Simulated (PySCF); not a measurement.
Ranking problems on computed properties.

Each SMILES stands for a single optimised conformer of the isolated species, non-relativistic unless stated. Electronic properties by PySCF.

The conformers computed, where there is a choice (atom-mapped SMILES and torsion angles):
- `[NH2:1][CH2:2][CH:3]([SiH3:4])[SiH3:5]`: N1–C2–C3–Si4 -168°, H–N1–C2–C3 -69°, H–N1–C2–C3 174°
- `[CH3:1][O:2][CH2:3][Ga@@H-:4]1[O:5][CH:6]=[CH:7][CH:8]=[O+:9]1`: C1–O2–C3–Ga4 179°, O2–C3–Ga4–O5 48°
- `[NH2:1][SiH2:2][CH2:3][CH2:4][SiH3:5]`: N1–Si2–C3–C4 -168°, Si2–C3–C4–Si5 -65°, H–N1–Si2–C3 61°, H–N1–Si2–C3 -159°
- `[CH3:1][Si@@H:2]([NH2:3])[CH2:4][SiH3:5]`: C1–Si2–C4–Si5 -179°, H–N3–Si2–C1 -51°, H–N3–Si2–C1 173°
- `[CH3:1][CH2:2][c:3]1[cH:4][cH:5][cH:6][s:7]1`: C1–C2–C3–C4 107°

The conformers of `CN[P+]1(C)CC=CC1` aren't listed.

Question: Rank by smallest rotational constant, highest first (PBE0-D3(BJ)/def2-SVP).
A. `CO[CH2][Ga@@H-]1[O]C=CC=[O+]1`
B. `NCC([SiH3])[SiH3]`
C. `N[SiH2]CC[SiH3]`
D. `C[Si@@H](N)C[SiH3]`

Answer: B (1.400 GHz), D (1.315 GHz), C (1.134 GHz), A (0.845 GHz).

Q: Give the two extremes of that set in cm⁻¹.

A: `CO[CH2][Ga@@H-]1[O]C=CC=[O+]1`: 0.0282 cm⁻¹; `NCC([SiH3])[SiH3]`: 0.0467 cm⁻¹.

Question: Rank by lowest triplet excitation (Tamm–Dancoff), lowest first (TDA CAM-B3LYP/def2-SVPD at PBE0-D3(BJ)/def2-SVP geometries).
A. `N([P+]1(CC=CC1)C)C`
B. `N[SiH2]CC[SiH3]`
C. `CCc1cccs1`
D. `C[Si@@H](N)C[SiH3]`

Answer: C (3.65 eV), A (4.28 eV), B (6.01 eV), D (6.18 eV).

Q: Give the two extremes of that set in kJ/mol.

A: `CCc1cccs1`: 352 kJ/mol; `C[Si@@H](N)C[SiH3]`: 597 kJ/mol.

Question: Rank by HOMO energy, lowest first (CAM-B3LYP/def2-SVPD at PBE0-D3(BJ)/def2-SVP geometries).
A. `CCc1cccs1`
B. `N[SiH2]CC[SiH3]`
C. `C([SiH3])([SiH3])CN`
D. `CN[P+]1(C)CC=CC1`

Answer: D (-12.98 eV), B (-8.76 eV), C (-8.59 eV), A (-7.82 eV).

Question: Rank by lowest singlet excitation, lowest first (TDDFT CAM-B3LYP/def2-SVPD at PBE0-D3(BJ)/def2-SVP geometries).
A. `N[SiH2]CC[SiH3]`
B. `CN[P+]1(C)CC=CC1`
C. `CCC1=CC=CS1`
D. `[Si@H](C[SiH3])(C)N`

Answer: C (5.58 eV), A (6.36 eV), D (6.55 eV), B (7.02 eV).

Question: Rank by HOMO–LUMO gap, highest first (CAM-B3LYP/def2-SVPD at PBE0-D3(BJ)/def2-SVP geometries).
A. `NCC([SiH3])[SiH3]`
B. `N[SiH2]CC[SiH3]`
C. `CCc1cccs1`
D. `CN[P+]1(C)CC=CC1`

Answer: D (9.96 eV), B (9.78 eV), A (9.64 eV), C (8.48 eV).

Q: Give the two extremes of that set in kcal/mol.

A: `CCc1cccs1`: 196 kcal/mol; `CN[P+]1(C)CC=CC1`: 230 kcal/mol.

Question: Rank by electronic spatial extent ⟨r²⟩ about the centre of nuclear charge, highest first (CAM-B3LYP/def2-SVPD at PBE0-D3(BJ)/def2-SVP geometries).
A. `C[Si@@H](N)C[SiH3]`
B. `C(C([SiH3])[SiH3])N`
C. `CCc1cccs1`
D. `N[SiH2]CC[SiH3]`

Answer: D (1081 bohr²), A (975 bohr²), C (931 bohr²), B (914 bohr²).

Q: Give the two extremes of that set in Å².

A: `NCC([SiH3])[SiH3]`: 256 Å²; `N[SiH2]CC[SiH3]`: 303 Å².

Wall times: PBE0-D3(BJ)/def2-SVP geometry optimisation (4 runs, 16 to 18 atoms), 51 s to 7.1 min each; TDDFT CAM-B3LYP/def2-SVPD (5 runs, 15 to 21 atoms), 1.7 to 6.5 min each. They ran on one thread of various Arm Neoverse and Intel Xeon processors (where recorded). The times give a sense of scale, and aren't a controlled comparison. Some hosts were shared with other jobs.
